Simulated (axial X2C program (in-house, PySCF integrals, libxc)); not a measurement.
McS⁻: a run with one poor setting

All values were computed with an in-house all-electron X2C program for linear molecules (integrals from PySCF). Spin-free means the one-electron spin-free X2C Hamiltonian. Basis: Mc dyall-av2z [13s15p12d7f], S dyall-av2z [7s8p2d] (cores contracted in-house); Gaussian nuclei, density fitting, unrestricted open shells. Masses: Mc 290 u (mass number), S 31.972 u.

One setting of this run was spoiled on purpose, so its numbers are not properties of McS⁻. Level: BLYP, spin-free; state M_S = 1, Λ = 0 (beyond evenly filled blocks: π+α, π-α).

| R (Å) | E − E(lowest point) (eV) | SCF iterations |
| --- | --- | --- |
| 2.246 | 0.7881 | 11 |
| 2.350 | 0.2956 | 10 |
| 2.427 | 0.0993 | 11 |
| 2.505 | 0.0103 | 10 |
| 2.582 | 0.0000 | 11 |
| 2.672 | 0.0584 | 9 |
| 2.763 | 0.1674 | 9 |
| 2.879 | 0.3494 | 10 |
| 3.021 | 0.5957 | 11 |
| 3.228 | 0.9352 | 13 |

Fit: Re 2.554 Å, ωe 316.4 cm⁻¹, residual 1.5 microhartree, De 1.77 eV.

Output at the reference distance:

```
spin-free X2C-1e  BLYP
basis functions 208  fitting functions 498  grid points 5083
iter        total energy     max residual
   1     -50975.500245282     1.27e+00
   2     -50975.506859822     2.55e-02
   3     -50975.361488636     5.96e-02
   4     -50975.469602211     3.94e-02
   5     -50975.519990636     2.88e-03
   6     -50975.520085124     2.93e-03
   7     -50975.520377647     1.23e-03
   8     -50975.520422427     5.37e-05
   9     -50975.520422523     7.78e-06
  10     -50975.520422526     4.42e-06
  11     -50975.520422527     1.83e-06
converged
one-electron -69094.30760158  Coulomb 18531.84529103  exact exchange 0.00000000  xc functional -790.16348304  nuclear repulsion 377.10537107
```

**Question.** Which setting was spoiled?
A. density fitting set too sparse
B. integration grid too coarse
C. an excited determinant was followed
D. virtual space cut too low
E. too few iterations allowed

**Answer.** A. Density fitting set too sparse: ratio 6 between fitting exponents against the usual 2.

Cost: of two timed runs behind this (inputs of 2 atoms), the shorter took 3.7 s of wall time and the longer 26 s, on one thread of Arm Neoverse V1. The hosts were shared with other jobs, which can slow a run.
